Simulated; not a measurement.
Nudged elastic band run: B2FH3O

Input file:

```yaml
crystal:
  periodic: [false, false, false]
  atoms:
    - { symbol: B, position_ang: [-0.734401, 0.973761, -0.152965] }
    - { symbol: B, position_ang: [0.287625, -0.378645, -0.138351] }
    - { symbol: O, position_ang: [0.693454, -0.931658, 1.029928] }
    - { symbol: F, position_ang: [0.716622, -0.930419, -1.286933] }
    - { symbol: H, position_ang: [-1.929126, 0.867079, -0.174113] }
    - { symbol: H, position_ang: [-0.305567, 2.094157, -0.156643] }
    - { symbol: H, position_ang: [1.271393, -1.694284, 0.879076] }
basis:
  gaussian: { orbitals: "6-31G*" }
hamiltonian:
  xc: pbe0
  dispersion: d4
neb:
  order_check: false
  images: 7
  f_tol: 0.05
  max_iterations: 60
  final_atoms:
    - { symbol: B, position_ang: [-0.64434262, 0.85405185, -0.10295806] }
    - { symbol: B, position_ang: [0.37093614, -0.48512591, -0.3560708] }
    - { symbol: O, position_ang: [0.94573137, -1.25961187, 0.59922323] }
    - { symbol: F, position_ang: [0.65304484, -0.84001484, -1.61323503] }
    - { symbol: H, position_ang: [-1.83649513, 0.74385523, -0.018993] }
    - { symbol: H, position_ang: [-0.2150985, 1.97044821, -0.00409564] }
    - { symbol: H, position_ang: [0.72622391, -0.98361168, 1.49612831] }
  initial_path:
    images:
      - { positions_ang: [[-0.734401, 0.973761, -0.152965], [0.287625, -0.378645, -0.138351], [0.693454, -0.931658, 1.029928], [0.716622, -0.930419, -1.286933], [-1.929126, 0.867079, -0.174113], [-0.305567, 2.094157, -0.156643], [1.271393, -1.694284, 0.879076]] }
      - { positions_ang: [[-0.68682784, 0.91053791, -0.12092227], [0.3312596, -0.43112727, -0.17693008], [0.77547493, -1.02854165, 0.9415449], [0.72833785, -0.94204474, -1.35480534], [-1.87270292, 0.8005605, -0.11563334], [-0.26189199, 2.02311115, -0.10185061], [0.98635037, -1.33250491, 0.92859573]] }
      - { positions_ang: [[-0.63925468, 0.84731483, -0.08887954], [0.3748942, -0.48360954, -0.21550915], [0.85749586, -1.12542529, 0.8531618], [0.7400537, -0.95367047, -1.42267767], [-1.81627985, 0.734042, -0.05715368], [-0.21821698, 1.95206531, -0.04705822], [0.70130775, -0.97072583, 0.97811546]] }
      - { positions_ang: [[-0.59168153, 0.78409174, -0.0568368], [0.4185288, -0.53609182, -0.25408823], [0.93951679, -1.22230894, 0.7647787], [0.75176955, -0.96529621, -1.49055001], [-1.75985677, 0.66752349, 0.00132598], [-0.17454197, 1.88101946, 0.00773417], [0.41626512, -0.60894674, 1.02763518]] }
      - { positions_ang: [[-0.54410837, 0.72086866, -0.02479407], [0.4621634, -0.58857409, -0.2926673], [1.02153772, -1.31919258, 0.67639561], [0.7634854, -0.97692194, -1.55842235], [-1.70343369, 0.60100499, 0.05980564], [-0.13086696, 1.80997362, 0.06252656], [0.1312225, -0.24716766, 1.07715491]] }
      - { positions_ang: [[-0.56916693, 0.75416446, -0.04433507], [0.43935659, -0.56271204, -0.30851818], [1.00258613, -1.3042974, 0.65710251], [0.73587526, -0.94269516, -1.57212552], [-1.73669905, 0.63671755, 0.04010598], [-0.15192485, 1.85009227, 0.04587101], [0.27997285, -0.43127866, 1.18189826]] }
      - { positions_ang: [[-0.5942255, 0.78746026, -0.06387607], [0.41654977, -0.53685, -0.32436905], [0.98363454, -1.28940222, 0.63780942], [0.70826512, -0.90846839, -1.58582869], [-1.76996441, 0.67243011, 0.02040632], [-0.17298273, 1.89021092, 0.02921546], [0.4287232, -0.61538967, 1.28664161]] }
      - { positions_ang: [[-0.61928406, 0.82075605, -0.08341706], [0.39374296, -0.51098795, -0.34021992], [0.96468296, -1.27450705, 0.61851632], [0.68065498, -0.87424161, -1.59953186], [-1.80322977, 0.70814267, 0.00070666], [-0.19404061, 1.93032956, 0.01255991], [0.57747356, -0.79950067, 1.39138496]] }
      - { positions_ang: [[-0.64434262, 0.85405185, -0.10295806], [0.37093614, -0.48512591, -0.3560708], [0.94573137, -1.25961187, 0.59922323], [0.65304484, -0.84001484, -1.61323503], [-1.83649513, 0.74385523, -0.018993], [-0.2150985, 1.97044821, -0.00409564], [0.72622391, -0.98361168, 1.49612831]] }
```

Command:

```bash
$ dft run input.yaml --threads 1 --pin off --max-ram 2048MiB --backend cpu --events-out ev --progress --plain --runs-dir out
```

Output, in part (warnings, iteration lines, the closing report on the highest movable image, with atoms numbered from 0):

```
NEB end point (image 0): max|allowed force component| = 4.256e-3 eV/Å (the criterion of neb.relax_end_points is 1.000e-2)
NEB end point (image 8): max|allowed force component| = 1.124e-2 eV/Å (the criterion of neb.relax_end_points is 1.000e-2)
NEB iter   1: max|band force component| = 5.572e2 eV/Å  barrier→ = 152.4188 eV  barrier← = 152.3400 eV  Δτ_max = 0.1380 Å  (213 SCF iters)
NEB iter   2: max|band force component| = 2.139e2 eV/Å  barrier→ = 64.4934 eV  barrier← = 64.4146 eV  Δτ_max = 0.2000 Å  (200 SCF iters)
NEB iter   3: max|band force component| = 1.295e2 eV/Å  barrier→ = 37.0264 eV  barrier← = 36.9476 eV  Δτ_max = 0.2000 Å  (197 SCF iters)
NEB iter   4: max|band force component| = 1.079e2 eV/Å  barrier→ = 20.1941 eV  barrier← = 20.1153 eV  Δτ_max = 0.2000 Å  (199 SCF iters)
NEB iter   5: max|band force component| = 5.440e1 eV/Å  barrier→ = 9.2397 eV  barrier← = 9.1609 eV  Δτ_max = 0.2000 Å  (195 SCF iters)
NEB iter   6: max|band force component| = 2.249e1 eV/Å  barrier→ = 4.1381 eV  barrier← = 4.0593 eV  Δτ_max = 0.2000 Å  (197 SCF iters)
NEB iter   7: max|band force component| = 7.800e0 eV/Å  barrier→ = 1.9148 eV  barrier← = 1.8360 eV  Δτ_max = 0.1020 Å  (195 SCF iters)
NEB iter   8: max|band force component| = 7.746e0 eV/Å  barrier→ = 2.1768 eV  barrier← = 2.0980 eV  Δτ_max = 0.0502 Å  (186 SCF iters)
NEB iter   9: max|band force component| = 7.242e0 eV/Å  barrier→ = 1.9066 eV  barrier← = 1.8278 eV  Δτ_max = 0.0251 Å  (174 SCF iters)
NEB iter  10: max|band force component| = 6.390e0 eV/Å  barrier→ = 1.7233 eV  barrier← = 1.6445 eV  Δτ_max = 0.0498 Å  (169 SCF iters)
NEB iter  11: max|band force component| = 4.435e0 eV/Å  barrier→ = 1.2326 eV  barrier← = 1.1538 eV  Δτ_max = 0.0998 Å  (167 SCF iters)
NEB iter  12: max|band force component| = 2.243e0 eV/Å  barrier→ = 0.6262 eV  barrier← = 0.5474 eV  Δτ_max = 0.1998 Å  (183 SCF iters)
NEB iter  13: max|band force component| = 3.894e0 eV/Å  barrier→ = 0.6231 eV  barrier← = 0.5442 eV  Δτ_max = 0.1010 Å  (194 SCF iters)
NEB iter  14: max|band force component| = 9.572e-1 eV/Å  barrier→ = 0.5174 eV  barrier← = 0.4385 eV  Δτ_max = 0.1953 Å  (190 SCF iters)
NEB iter  15: max|band force component| = 1.074e0 eV/Å  barrier→ = 0.5389 eV  barrier← = 0.4601 eV  Δτ_max = 0.0746 Å  (195 SCF iters)
NEB iter  16: max|band force component| = 9.166e-1 eV/Å  barrier→ = 0.5044 eV  barrier← = 0.4256 eV  Δτ_max = 0.1001 Å  (169 SCF iters)
NEB iter  17: max|band force component| = 9.096e-1 eV/Å  barrier→ = 0.4842 eV  barrier← = 0.4054 eV  Δτ_max = 0.0393 Å  (181 SCF iters)
NEB iter  18: max|band force component| = 2.099e-1 eV/Å  barrier→ = 0.4739 eV  barrier← = 0.3951 eV  CI = image 4  Δτ_max = 0.0288 Å  (169 SCF iters)
NEB iter  19: max|band force component| = 9.101e-2 eV/Å  barrier→ = 0.4729 eV  barrier← = 0.3941 eV  CI = image 4  Δτ_max = 0.0257 Å  (166 SCF iters)
NEB iter  20: max|band force component| = 1.217e-1 eV/Å  barrier→ = 0.4726 eV  barrier← = 0.3938 eV  CI = image 4  Δτ_max = 0.0068 Å  (165 SCF iters)
NEB iter  21: max|band force component| = 4.794e-2 eV/Å  barrier→ = 0.4725 eV  barrier← = 0.3937 eV  CI = image 4  Δτ_max = 0.0000 Å  (331 SCF iters)
Total energy: -6159.73803703 eV, -226.3661976405 hartree
Atom 0 at    -0.641766     0.924441    -0.206405 Å, force    -0.011272    -0.004384     0.007505 eV/Å
Atom 1 at     0.398137    -0.403706    -0.287697 Å, force     0.001628    -0.001904    -0.002636 eV/Å
Atom 2 at     1.033867    -0.847506     0.845694 Å, force    -0.002375     0.001379    -0.002638 eV/Å
Atom 3 at     0.678130    -1.011804    -1.442862 Å, force     0.003233    -0.001901     0.000604 eV/Å
Atom 4 at    -1.813471     0.802385     0.028834 Å, force     0.003602     0.002485    -0.001810 eV/Å
Atom 5 at    -0.246803     2.051803    -0.315462 Å, force     0.003903     0.004322    -0.001584 eV/Å
Atom 6 at     0.591906    -1.515621     1.377897 Å, force     0.001281     0.000004     0.000558 eV/Å
Dipole moment:    -0.242055    -0.148945     0.265053 e Å
```

The forces met the threshold. A vibrational analysis at the climbing image gives one clearly imaginary mode, 614i cm⁻¹: a first-order saddle point.

Final band:

```tsv
image	path coordinate (Å)	energy (eV)
0	0.00	0.00
1	0.27	0.04
2	0.55	0.17
3	0.82	0.37
4	1.10	0.47
5	1.36	0.37
6	1.63	0.18
7	1.89	0.08
8	2.15	0.08
```

The run took 2.3 min on 1 thread of Intel(R) Xeon(R) 6975P-C (Granite Rapids) (shared host), peak memory 0.24 GiB.
